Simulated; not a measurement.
Q: The mean radii <r> (bohr) of the occupied orbitals of an atom or ion are listed with their occupations. Calculated with a radial shooting solver on a logarithmic mesh with Libxc functionals: Dirac Kohn-Sham, relativistic LDA (MacDonald-Vosko exchange, VWN5 correlation), spin-unpolarised, spherical densities, finite nucleus; Fermi nuclear charge, rms radius of each element as measured or else 0.836 A^(1/3) + 0.57 fm.

orbital  occ.      <r>
1s1/2       2  0.01488
2s1/2       2  0.06176
2p1/2       2  0.05034
2p3/2       4  0.05984
3s1/2       2   0.1605
3p1/2       2   0.1511
3p3/2       4   0.1683
3d3/2       4   0.1455
3d5/2       6   0.1507
4s1/2       2   0.3511
4p1/2       2   0.3504
4p3/2       4   0.3857
4d3/2       4   0.3852
4d5/2       6   0.3961
4f5/2       6   0.3933
4f7/2       8   0.3990
5s1/2       2   0.7461
5p1/2       2   0.7809
5p3/2       4   0.8573
5d3/2       4   0.9677
5d5/2       5   0.9929

Name the element and its charge. Open shells, if any, fill j = l - 1/2 first.

A: Z = 87, francium, charge +10: Fr10+ in [Xe] 4f14 5d9. The 1s radius gives Z: for a bare nucleus <r> = (2 gamma + 1)/(2Z) with gamma = sqrt(1 - (Z/c)^2), 0.01463 bohr for Z = 87, and screening makes it slightly larger (0.01488 here). The occupations add up to 77, and the charge is Z minus that.

Cost: the run behind this took 0.15 s (wall time) on one thread (processor not recorded).
